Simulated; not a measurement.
This geometry of C2H4BN (8 atoms, charge 0, multiplicity 1) is a first-order saddle point.

Computed with RKS LDA/def2-SVP.

```xyz
8
Properties=species:S:1:pos:R:3
B -0.658 0.989 -0.329
N 0.709 0.496 -0.586
C 0.602 -0.595 0.157
C 0.319 -1.506 0.937
H -1.608 0.406 -0.834
H -0.814 1.951 0.408
H 1.355 0.573 -1.374
H 0.094 -2.315 1.620
```

(1) Which two structures does it join? (They come from a converged band through this point; their orientation in space is the band's.)

(2) How far does it lie above each of them?

Results:

(1) No bond is made or broken. The dihedral H5–B1–N2–C3 goes from 180 to 0°. The two ends are copies of one structure, up to a mirror image or an exchange of like atoms.

First end point:

```xyz
8
Properties=species:S:1:pos:R:3
B -0.712 1.240 -0.487
N 0.186 0.164 -0.587
C 0.427 -0.777 0.341
C 0.657 -1.639 1.172
H -0.790 1.993 -1.439
H -1.358 1.364 0.535
H 0.734 0.055 -1.452
H 0.855 -2.400 1.916
```

Last end point:

```xyz
8
Properties=species:S:1:pos:R:3
B -0.712 1.240 -0.486
N 0.186 0.163 -0.588
C 0.427 -0.777 0.340
C 0.657 -1.638 1.172
H -1.355 1.364 0.537
H -0.792 1.991 -1.439
H 0.733 0.055 -1.453
H 0.855 -2.399 1.917
```

(2) 1.33 eV above the first and 1.33 eV above the second. This is the barrier of this one path; another mechanism may lie lower.

The run took 2.4 min on 1 thread of Arm Neoverse V1 (shared host), peak memory 0.24 GiB.
